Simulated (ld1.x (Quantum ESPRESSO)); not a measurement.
# Cutoff test, nobelium (No), TM

| Item | Value |
| --- | --- |
| Element | nobelium (No) |
| Generator | ld1.x (Quantum ESPRESSO) 7.5 |
| Type | norm-conserving Troullier–Martins (Kleinman–Bylander form) |
| Functional | LDA (PZ) |
| Relativity | fully relativistic |
| Frozen core | [Rn] |
| Valence charge | 16 |
| Reference configuration | 5f14 6d0 7s2 7p0 |
| Partial waves | 7s (bound): rc 2.90 bohr; 7p (bound, empty): rc 3.40 bohr; 5f (bound): rc 0.95 bohr; 6d (bound, empty): rc 2.50 bohr |
| Local potential | the d channel |
| Core correction | none |

Open shells are filled in proportion to 2j + 1 (rel_dist='average').

The pseudo-atom Hamiltonian at the reference potential is diagonalised in spherical Bessel functions j_l(qr) that vanish at 20 bohr, with q² up to the cutoff. All-electron valence levels (Ry): 7s -0.3212, 7p1/2 -0.1015, 7p3/2 -0.0520, 5f5/2 -0.5215, 5f7/2 -0.3498, 6d3/2 -0.0509, 6d5/2 -0.0235.

Question: How do the lowest levels (Ry) of each channel move with the cutoff, and are there ghosts?

Answer:

```tsv
cutoff (Ry)	s #1	s #2	s #3	p1/2 #1	p1/2 #2	p3/2 #1	f5/2 #1	f7/2 #1	f7/2 #2	d3/2 #1	d5/2 #1	Σ f·Δε (mRy)
8	-0.4572	-0.3163	0.0051	-0.1013	0.0473	-0.0514	0.1035	0.1035	0.2176	-0.0199	-0.0199	7372.1
15	-0.6682	-0.3208	0.0051	-0.1014	0.0473	-0.0517	0.1035	0.1035	0.2176	-0.0317	-0.0317	7363.1
25	-0.6713	-0.3209	0.0051	-0.1014	0.0473	-0.0517	0.1035	0.1035	0.2176	-0.0320	-0.0320	7362.9
35	-0.6720	-0.3209	0.0051	-0.1014	0.0473	-0.0517	0.1035	0.1035	0.2175	-0.0320	-0.0320	7362.7
50	-0.6720	-0.3209	0.0051	-0.1014	0.0473	-0.0517	0.1035	0.1035	0.2175	-0.0320	-0.0320	7362.7
70	-0.6720	-0.3209	0.0051	-0.1014	0.0473	-0.0517	0.1035	0.1035	0.2172	-0.0320	-0.0320	7362.5
100	-0.6720	-0.3209	0.0051	-0.1014	0.0473	-0.0517	0.0440	0.1007	0.1157	-0.0320	-0.0320	6983.4
140	-0.6720	-0.3209	0.0051	-0.1014	0.0473	-0.0517	-0.4015	-0.2545	0.1036	-0.0320	-0.0320	1468.4
180	-0.6720	-0.3209	0.0051	-0.1014	0.0473	-0.0517	-0.5032	-0.3360	0.1036	-0.0320	-0.0320	206.1
260	-0.6720	-0.3209	0.0051	-0.1014	0.0473	-0.0517	-0.5200	-0.3490	0.1036	-0.0320	-0.0320	1.7
400	-0.6720	-0.3209	0.0051	-0.1014	0.0473	-0.0517	-0.5202	-0.3491	0.1036	-0.0320	-0.0320	0.0
```

Result: ghost state, extra bound levels that the all-electron valence spectrum of the same l lacks: s at -9.1 eV (a true bound ghost makes a file unfit for plane-wave use); 10 mRy is reached at 230 Ry and 1 mRy at over 300 Ry.

2 of 7 tests not solved or not reliable.

Time and hardware: the run behind this took 3.5 s (wall time) on one thread (processor not recorded).
